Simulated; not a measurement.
All-electron atom: the rubidium ion Rb7+ in [Ar] 3d10 4p2 (not the ground configuration). All-electron calculation, Dirac Kohn-Sham, PBE, spin-unpolarised, spherical densities, point nucleus; open shells are shared between the two j in proportion to 2j + 1. Program: a radial shooting solver on a logarithmic mesh with Libxc functionals.

Normalised radial functions P(r) = r R(r) (large component), r in bohr:

| r | 4p1/2 | 4p3/2 |
|---|---|---|
| 0.001362 | 0.0011 | 0.0005 |
| 0.001759 | 0.0015 | 0.0008 |
| 0.002272 | 0.0022 | 0.0012 |
| 0.002935 | 0.0033 | 0.0020 |
| 0.003791 | 0.0050 | 0.0033 |
| 0.004897 | 0.0076 | 0.0054 |
| 0.006377 | 0.0117 | 0.0089 |
| 0.008237 | 0.0179 | 0.0143 |
| 0.01064 | 0.0273 | 0.0228 |
| 0.01374 | 0.0414 | 0.0357 |
| 0.01775 | 0.0621 | 0.0551 |
| 0.02293 | 0.0914 | 0.0830 |
| 0.02963 | 0.1313 | 0.1216 |
| 0.03827 | 0.1819 | 0.1716 |
| 0.04943 | 0.2401 | 0.2302 |
| 0.06386 | 0.2960 | 0.2883 |
| 0.08315 | 0.3309 | 0.3281 |
| 0.1074 | 0.3134 | 0.3180 |
| 0.1387 | 0.2149 | 0.2283 |
| 0.1792 | 0.0231 | 0.0440 |
| 0.2315 | -0.2306 | -0.2079 |
| 0.2991 | -0.4556 | -0.4405 |
| 0.3863 | -0.5245 | -0.5262 |
| 0.499 | -0.3417 | -0.3638 |
| 0.6446 | 0.0763 | 0.0404 |
| 0.8327 | 0.5763 | 0.5413 |
| 1.076 | 0.9282 | 0.9093 |
| 1.401 | 0.9550 | 0.9580 |
| 1.809 | 0.6774 | 0.6926 |
| 2.337 | 0.3250 | 0.3387 |
| 3.019 | 0.0973 | 0.1035 |
| 3.9 | 0.0161 | 0.0175 |

4p1/2: eigenvalue -107.89 eV, 2 radial nodes at r = 0.184, 0.619 bohr, <r> = 1.36 bohr, 90 % of the charge inside 1.97 bohr. 4p3/2: eigenvalue -106.36 eV, 2 radial nodes at r = 0.188, 0.631 bohr, <r> = 1.38 bohr, 90 % of the charge inside 2.00 bohr.

Run time: the run behind this took 0.12 s of wall time on one thread (processor not recorded).
